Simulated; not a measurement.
Reaction (redistribution): `Cl[SiH]1[O][GeH2]1` + `OC[SiH](O)F` → `O[SiH]1[O][GeH2]1` + `O[SiH](F)CCl`

Calculated with an electronic-structure code (gas phase, PBE0-D4/def2-TZVP geometries, no zero-point term in ΔE). CBS: MP2 limit from def2 TZ/QZ plus the TZ coupled-cluster correction, frozen cores. Functionals use def2-TZVPP. B3LYP here is the variant with VWN-RPA as its local correlation; programs differ in this. For Ge outer-core shells are correlated without core-valence functions, which leaves a few kJ/mol of doubt a bond. Scalar relativity is left out up to krypton. Each species was taken in one conformer, which may not be the lowest.

```tsv
level	ΔE (kcal/mol)	difference from CCSD(T)/CBS
PBE-D4	-7.7	2.7
ωB97X-V	-8.9	1.5
B2PLYP	-9.9	0.5
PBE	-7.6	2.8
PBE0	-8.2	2.2
B3LYP	-9.2	1.2
SCS-MP2/def2-TZVPP	-10.5	-0.1
CCSD(T)/def2-TZVPP	-10.0	0.4
MP2/def2-QZVPP	-10.9	-0.5
CCSD/CBS(def2)	-10.4	0.0
CCSD(T)/CBS	-10.4	0
```

Largest T1 diagnostic among the species: 0.014.

CCSD(T)/CBS has its own doubt, a few kJ/mol and more with outer-core shells, so smaller differences from it don't rank the levels.

Wall times of runs on species here (7 to 10 atoms): PBE-D4/def2-TZVPP single point (4 runs), 1.9 to 2.3 s each; CCSD(T)/def2-TZVPP single point (4 runs), 58 s to 2.6 min each. They ran on 2 to 4 threads of Arm Neoverse V1 or Intel Xeon Platinum 8581C. The hosts were shared, so the times are rough. The program was a development build.
